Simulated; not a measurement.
**Molecular dynamics of Cl$_{2}$FGeH**

input.yaml

```yaml
crystal:
  periodic: [false, false, false]
  atoms:
    - { symbol: Ge, position_ang: [-0.276733, 1.0e-06, 0.362985] }
    - { symbol: H, position_ang: [0.978925, 3.5e-05, 1.435215] }
    - { symbol: F, position_ang: [1.759957, -4.3e-05, 0.278107] }
    - { symbol: Cl, position_ang: [-0.888713, 1.759563, -0.795686] }
    - { symbol: Cl, position_ang: [-0.888637, -1.759557, -0.795723] }
basis:
  gaussian: { orbitals: def2-mTZVP }
hamiltonian:
  xc: blyp
  dispersion: d4
md:
  timestep: 0.5
  n_steps: 200
  ensemble: nve
  temperature: 300.0
  initial_velocities: maxwell_boltzmann
  seed: 2857
```

Launched with:

```bash
$ dft run input.yaml --threads 4 --pin off --max-ram 5120MiB --backend cpu --events-out ev --progress --plain --runs-dir out
```

It starts at the highest image of a converged band, a first-order saddle point between two minima.

Output, in part (step lines, the closing report, with atoms numbered from 0):

```
md step     0: t =     0.00 fs  T =   300.0 K  F+E_penalty+E_count = -84301.01409729 eV  E_kin = 0.116334 eV  conserved = -84300.89776329 eV  (28 SCF iters)
md step     1: t =     0.50 fs  T =   298.2 K  F+E_penalty+E_count = -84301.01339805 eV  E_kin = 0.115643 eV  conserved = -84300.89775528 eV  (29 SCF iters)
md step     2: t =     1.00 fs  T =   294.6 K  F+E_penalty+E_count = -84301.01197021 eV  E_kin = 0.114229 eV  conserved = -84300.89774117 eV  (28 SCF iters)
md step     3: t =     1.50 fs  T =   289.6 K  F+E_penalty+E_count = -84301.01002680 eV  E_kin = 0.112305 eV  conserved = -84300.89772220 eV  (28 SCF iters)
md step     4: t =     2.00 fs  T =   284.1 K  F+E_penalty+E_count = -84301.00785946 eV  E_kin = 0.110159 eV  conserved = -84300.89769998 eV  (28 SCF iters)
md step     5: t =     2.50 fs  T =   278.9 K  F+E_penalty+E_count = -84301.00581473 eV  E_kin = 0.108139 eV  conserved = -84300.89767581 eV  (28 SCF iters)
md step     6: t =     3.00 fs  T =   275.0 K  F+E_penalty+E_count = -84301.00427284 eV  E_kin = 0.106622 eV  conserved = -84300.89765073 eV  (28 SCF iters)
md step     7: t =     3.50 fs  T =   273.4 K  F+E_penalty+E_count = -84301.00363048 eV  E_kin = 0.106005 eV  conserved = -84300.89762525 eV  (28 SCF iters)
[... lines left out ...]
Total energy: -84302.10074851 eV, -3098.0450604915 hartree
Atom 0 at    -0.858233    -0.028876     0.492924 Å, force    -0.110538    -0.072085     0.776962 eV/Å
Atom 1 at     2.566283     0.055141     0.225608 Å, force     2.896639     0.403127    -0.267810 eV/Å
Atom 2 at     3.565658     0.195186     0.151218 Å, force    -2.859689    -0.399597     0.241034 eV/Å
Atom 3 at    -0.744760     1.696661    -0.862840 Å, force     0.052693     0.408796    -0.398808 eV/Å
Atom 4 at    -0.854060    -1.743685    -0.892392 Å, force     0.020896    -0.340242    -0.351378 eV/Å
Dipole moment:    -0.507256    -0.049915     0.443904 e Å
```

The steps, from the saved trajectory:

| time (fs) | T (K) | potential energy less start (eV) | conserved less start (meV/atom) |
| --- | --- | --- | --- |
| 0 | 300 | 0.000 | 0.00 |
| 3 | 275 | 0.010 | 0.02 |
| 6 | 337 | -0.014 | 0.06 |
| 9 | 745 | -0.172 | 0.10 |
| 12 | 1299 | -0.392 | -0.87 |
| 15 | 1931 | -0.639 | -1.25 |
| 18 | 1504 | -0.466 | 0.19 |
| 21 | 2471 | -0.844 | -0.39 |
| 24 | 2302 | -0.770 | 1.30 |
| 27 | 2603 | -0.893 | -0.05 |
| 30 | 2720 | -0.938 | 0.00 |
| 33 | 2683 | -0.917 | 1.33 |
| 36 | 3212 | -1.132 | -0.44 |
| 39 | 2753 | -0.950 | 0.21 |
| 42 | 3030 | -1.057 | 0.26 |
| 45 | 3499 | -1.245 | -0.85 |
| 48 | 2651 | -0.910 | 0.32 |
| 51 | 3282 | -1.160 | -0.76 |
| 54 | 3601 | -1.286 | -1.22 |
| 57 | 2474 | -0.841 | 0.39 |
| 60 | 3397 | -1.209 | -1.57 |
| 63 | 3535 | -1.262 | -1.59 |
| 66 | 2256 | -0.756 | 0.43 |
| 69 | 3326 | -1.184 | -2.01 |
| 72 | 3341 | -1.189 | -1.91 |
| 75 | 2117 | -0.702 | 0.46 |
| 78 | 3235 | -1.149 | -2.16 |
| 81 | 3242 | -1.151 | -2.12 |
| 84 | 2142 | -0.712 | 0.48 |
| 87 | 3266 | -1.161 | -2.22 |
| 90 | 3300 | -1.174 | -2.20 |
| 93 | 2230 | -0.746 | 0.49 |
| 96 | 3307 | -1.177 | -2.25 |
| 99 | 3341 | -1.190 | -2.20 |

The run went to its last step. The conserved energy stayed within 2.3 meV per atom of its start (net change -0.67 meV per atom), so the integration is sound. The kinetic energy rose, since the run started high on the potential surface and went downhill. It ends in pieces (Cl2Ge + FH), so much of that is their flight and rotation, not heat. A run of 0.1 ps of so small a system gives no equilibrium averages. The orbitals stay closed-shell, which can raise the energy where a bond breaks towards radicals; this wasn't checked here.

Between its relaxed ends the band would form H2–F3 and break Ge1–H2, Ge1–F3. These pairs go: H2–F3 1.40 → 1.01 Å, Ge1–H2 1.65 → 3.44 Å, Ge1–F3 2.04 → 4.44 Å. In the last frame they stand as after the step (other bonds may differ from the relaxed reactants and products). These pairs come and go: their bonding changes 17 times, last at 76 of 100 fs, so the outcome isn't settled. It ends as Cl2Ge + FH. Pairs count as bonded within 1.25 times the sum of covalent radii (0.12 Å more for H–H).

Last frame:

```xyz
5
Properties=species:S:1:pos:R:3
Ge -0.858 -0.029 0.493
H 2.566 0.055 0.226
F 3.566 0.195 0.151
Cl -0.745 1.697 -0.863
Cl -0.854 -1.744 -0.892
```

Time of the run: 2.5 min on 4 threads of Arm Neoverse V2, on a shared host, peak memory 0.15 GiB.
